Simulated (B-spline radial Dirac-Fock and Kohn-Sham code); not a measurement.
Binding energies of Fm⁵⁵⁺

System: fermium as Fm⁵⁵⁺ in the configuration 1s2 2s2 2p6 3s2 3p6 3d10 4s2 4p6 4d9; nuclear rms radius 5.8852 fm (A = 257).

Calculated with a radial B-spline solver, using ΔSCF Dirac-Fock with Breit, self-energy and vacuum polarisation, finite nucleus, configuration average. The model has no electron correlation. Energies are counted from the vacuum level. Subshells whose hole state is unreliable or did not converge are left out.

All terms are in eV, carry their sign (relaxation lowers the binding energy) and add up to the binding energy; ⟨r⟩ is the mean radius of the orbital in the initial state.

```csv
subshell,−ε (Koopmans),relaxation,Gaunt,retardation,self-energy,vacuum polarisation,binding energy,⟨r⟩ (bohr)
1s,145915.5,-78.45,-717.11,70.18,-483.92,137.66,144843.9,0.012
2s,30685.0,-33.73,-93.65,7.75,-84.15,23.46,30504.7,0.049
2p1/2,29750.8,-40.09,-155.00,13.79,-11.31,3.78,29562.0,0.040
2p3/2,23898.3,-32.34,-94.36,23.43,-7.92,-0.64,23786.5,0.051
3s,10115.5,-10.17,-20.76,1.84,-20.15,5.68,10072.0,0.128
3p1/2,9694.2,-11.51,-33.07,2.40,-3.30,1.03,9649.8,0.120
3p3/2,8276.6,-8.96,-20.09,5.13,-2.30,-0.20,8250.1,0.139
3d3/2,7637.3,-11.48,-14.75,1.40,1.10,-0.23,7613.3,0.120
4s,4523.5,-1.81,-6.68,0.70,-6.40,1.81,4511.1,0.263
4p1/2,4327.5,-1.99,-10.29,0.83,-1.03,0.34,4315.4,0.258
4p3/2,3872.7,-1.51,-6.19,1.73,-0.75,-0.07,3865.9,0.288
4d,3522.5,-1.65,-3.67,0.59,0.20,-0.07,3517.9,0.284
```

For the deepest level, K (1s), the Breit terms make up -0.447 % of the binding energy, QED -0.239 % and orbital relaxation -0.054 %.

Going to the tabulated ground configuration of the next ion removes an electron from N4,5 (4d), computed at 3517.9 eV. NIST lists 3480 ± 5 eV as the ionisation energy of this species (theoretical), -37.90 eV from the computed value. Where a p, d or f shell is open in either ion the computed value averages over both j values and all terms, while the table refers to the lowest levels; that difference holds spin-orbit splitting (largest in heavy or highly charged ions), term energies where several electrons share open shells, and correlation, and it can reach 10 % or more.
